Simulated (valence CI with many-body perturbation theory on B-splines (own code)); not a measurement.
**Ac73+: calculated level list**

Computed by relativistic CI+MBPT: six valence electrons over a frozen Dirac-Fock core [Ne], radial functions for each j: 9 s, 9 p, 8 d, 6 f, 3 g, 1 h, with the one-electron correlation potential Σ1 (screened to all orders), the two-electron term Σ2, the three-electron term Σ3, Breit, model QED; selected single and double excitations, second order for the rest, scaled by the run's own slope (own B-spline code, finite nucleus).

The last digits are not significant, and no measured levels were compared; by estimate large intervals hold to a few tenths of a per cent, small ones and those within an open d or f shell to about a per cent. Among the levels kept, up to 1200 cm⁻¹ of a level comes from second order outside the variational space, and about a tenth of that is noise between levels of different J, which matters for small intervals.

Levels 1 to 45 of 48, with energies above the lowest level, (3s^2 3p1/2^2 3p3/2^2) J=2. "Leading %" is the weight of the configuration and term that name the level; weights of strongly mixed levels are sums over their largest components and can fall short, and the name can then belong to a minority configuration. In the jj column 3d3/2^4 stands for four electrons in 3d with j = 3/2. Lifetimes count E1, E2, E3, M1 and M2 decay at the calculated energies, and are blank where another channel may lead or the interval is too uncertain; long ones can be off by a factor of two.

```
No.  Configuration  Term  J  E (eV)  Leading %                        Leading jj   Second component  Lifetime
  1         3s²3p⁴    ³P  2     0.0         67      3s^2 3p1/2^2 3p3/2^2 (100 %)     32 % 3s²3p⁴ ¹D          
  2         3s²3p⁴    ¹S  0    25.2         65       3s^2 3p1/2^2 3p3/2^2 (99 %)     34 % 3s²3p⁴ ³P   48.5 ms
  3       3s²3p³3d   ³D°  2   298.7         32  3s^2 3p1/2^2 3p3/2 3d3/2 (100 %)  19 % 3s²3p³3d ³F°   64.8 ps
  4       3s²3p³3d   ³D°  1   310.2         35  3s^2 3p1/2^2 3p3/2 3d3/2 (100 %)  27 % 3s²3p³3d ³P°   28.8 ps
  5       3s²3p³3d   ³F°  3   310.2         27   3s^2 3p1/2^2 3p3/2 3d3/2 (99 %)  22 % 3s²3p³3d ³G°    198 ps
  6       3s²3p³3d   ³P°  0   310.4         64  3s^2 3p1/2^2 3p3/2 3d3/2 (100 %)  24 % 3s²3p³3d ⁵D°    376 ms
  7       3s²3p³3d   ³F°  4   492.0         51  3s^2 3p1/2^2 3p3/2 3d5/2 (100 %)  24 % 3s²3p³3d ⁵D°   28.3 ns
  8       3s²3p³3d   ³D°  2   502.8         34   3s^2 3p1/2^2 3p3/2 3d5/2 (99 %)  22 % 3s²3p³3d ³P°   2.20 ps
  9       3s²3p³3d   ³D°  3   525.0         46   3s^2 3p1/2^2 3p3/2 3d5/2 (99 %)  16 % 3s²3p³3d ¹F°    746 fs
 10       3s²3p³3d   ³D°  1   540.1         32   3s^2 3p1/2^2 3p3/2 3d5/2 (99 %)  29 % 3s²3p³3d ³P°   1.16 ps
 11      3s²3p²3d²    ³F  2   610.4         41      3s^2 3p1/2^2 3d3/2^2 (100 %)  22 % 3s²3p²3d² ⁵G   21.1 ps
 12      3s²3p²3d²    ³P  0   642.7         59       3s^2 3p1/2^2 3d3/2^2 (99 %)  25 % 3s²3p²3d² ⁵D   15.1 ps
 13      3s²3p²3d²    ³F  3   810.7         33   3s^2 3p1/2^2 3d3/2 3d5/2 (99 %)  20 % 3s²3p²3d² ⁵G   1.37 ps
 14      3s²3p²3d²    ³P  2   824.5         23   3s^2 3p1/2^2 3d3/2 3d5/2 (99 %)   9 % 3s²3p²3d² ⁵P   1.25 ps
 15      3s²3p²3d²    ¹G  4   829.9         26   3s^2 3p1/2^2 3d3/2 3d5/2 (99 %)  21 % 3s²3p²3d² ³H   1.19 ps
 16      3s²3p²3d²    ³P  1   831.7         38   3s^2 3p1/2^2 3d3/2 3d5/2 (99 %)  31 % 3s²3p²3d² ⁵D   1.18 ps
 17         3s²3p⁴    ³P  1   863.4         99         3s^2 3p1/2 3p3/2^3 (99 %)                       128 ps
 18         3s²3p⁴    ¹D  2   874.8         67         3s^2 3p1/2 3p3/2^3 (99 %)     32 % 3s²3p⁴ ³P    128 ps
 19      3s²3p²3d²    ³F  4  1021.7         32       3s^2 3p1/2^2 3d5/2^2 (99 %)  13 % 3s²3p²3d² ⁵D    706 fs
 20      3s²3p²3d²    ³P  2  1034.2         22       3s^2 3p1/2^2 3d5/2^2 (99 %)  16 % 3s²3p²3d² ³F    622 fs
 21      3s²3p²3d²    ³P  0  1067.1         62       3s^2 3p1/2^2 3d5/2^2 (98 %)  21 % 3s²3p²3d² ¹S    562 fs
 22          3s3p⁵   ³P°  2  1112.1         85         3s 3p1/2^2 3p3/2^3 (85 %)   7 % 3s²3p³3d ³P°    252 fs
 23          3s3p⁵   ¹P°  1  1133.2         29   3s^2 3p1/2 3p3/2^2 3d3/2 (54 %)  21 % 3s²3p³3d ⁵D°    334 fs
 24       3s²3p³3d   ³F°  2  1149.1         44   3s^2 3p1/2 3p3/2^2 3d3/2 (98 %)  30 % 3s²3p³3d ⁵D°   67.6 ps
 25       3s²3p³3d   ⁵D°  0  1151.2         55   3s^2 3p1/2 3p3/2^2 3d3/2 (99 %)  23 % 3s²3p³3d ³P°   31.0 ps
 26       3s²3p³3d   ³D°  1  1155.4         35   3s^2 3p1/2 3p3/2^2 3d3/2 (77 %)  25 % 3s²3p³3d ⁵D°    418 fs
 27       3s²3p³3d   ³G°  3  1158.8         37   3s^2 3p1/2 3p3/2^2 3d3/2 (99 %)  26 % 3s²3p³3d ³F°   4.27 ps
 28       3s²3p³3d   ³G°  4  1167.5         50  3s^2 3p1/2 3p3/2^2 3d3/2 (100 %)  39 % 3s²3p³3d ¹G°    764 ps
 29       3s²3p³3d   ³F°  2  1186.0         67   3s^2 3p1/2 3p3/2^2 3d3/2 (98 %)  18 % 3s²3p³3d ¹D°   1.04 ps
 30       3s²3p³3d   ³D°  3  1203.5         34   3s^2 3p1/2 3p3/2^2 3d3/2 (99 %)  26 % 3s²3p³3d ¹F°   77.5 fs
 31       3s²3p³3d   ³D°  2  1215.1         31   3s^2 3p1/2 3p3/2^2 3d3/2 (88 %)  25 % 3s²3p³3d ³P°   49.8 fs
 32       3s²3p³3d   ³S°  1  1223.9         29   3s^2 3p1/2 3p3/2^2 3d3/2 (88 %)  28 % 3s²3p³3d ³P°   50.1 fs
 33       3s²3p³3d   ³D°  1  1240.0         32   3s^2 3p1/2 3p3/2^2 3d3/2 (78 %)  24 % 3s²3p³3d ¹P°   34.4 fs
 34       3s²3p³3d   ⁵D°  4  1337.3         53  3s^2 3p1/2 3p3/2^2 3d5/2 (100 %)  22 % 3s²3p³3d ³G°    179 ps
 35       3s²3p³3d   ³D°  3  1337.6         53  3s^2 3p1/2 3p3/2^2 3d5/2 (100 %)  27 % 3s²3p³3d ⁵D°   67.5 ps
 36       3s²3p³3d   ³F°  4  1352.9         72  3s^2 3p1/2 3p3/2^2 3d5/2 (100 %)  26 % 3s²3p³3d ¹G°    312 ps
 37       3s²3p³3d   ³G°  5  1356.3        100  3s^2 3p1/2 3p3/2^2 3d5/2 (100 %)                       351 ps
 38       3s²3p³3d   ³D°  1  1359.1         49   3s^2 3p1/2 3p3/2^2 3d5/2 (99 %)  27 % 3s²3p³3d ¹P°   2.95 ps
 39       3s²3p³3d   ¹S°  0  1361.8         56   3s^2 3p1/2 3p3/2^2 3d5/2 (99 %)  43 % 3s²3p³3d ³P°   3.34 ps
 40       3s²3p³3d   ³D°  2  1380.7         44   3s^2 3p1/2 3p3/2^2 3d5/2 (99 %)  39 % 3s²3p³3d ³P°   17.1 ps
 41       3s²3p³3d   ¹F°  3  1389.0         36   3s^2 3p1/2 3p3/2^2 3d5/2 (99 %)  33 % 3s²3p³3d ³F°    171 ps
 42        3s3p⁴3d    ⁵D  2  1391.1         32   3s 3p1/2^2 3p3/2^2 3d3/2 (93 %)    22 % 3s3p⁴3d ³D    668 fs
 43       3s²3p³3d   ³D°  2  1393.1         47   3s^2 3p1/2 3p3/2^2 3d5/2 (98 %)  16 % 3s²3p³3d ¹D°    744 fs
 44       3s²3p³3d   ³S°  1  1395.9         40   3s^2 3p1/2 3p3/2^2 3d5/2 (97 %)  30 % 3s²3p³3d ¹P°    557 fs
 45        3s3p⁴3d    ⁵P  1  1396.0         36   3s 3p1/2^2 3p3/2^2 3d3/2 (93 %)    20 % 3s3p⁴3d ⁵D    487 fs
```

The ionisation energy to 3s²3p³ ²P°3/2 of the next ion comes out as 9292.3 eV (NIST: 9290 ± 90 eV (theoretical)). All 48 levels together are meant to be complete up to 1407.0 eV.

The run behind this took 7.6 min of wall time on one thread of Intel Xeon at 2.3 GHz. The host was shared with other jobs, which can slow a run.
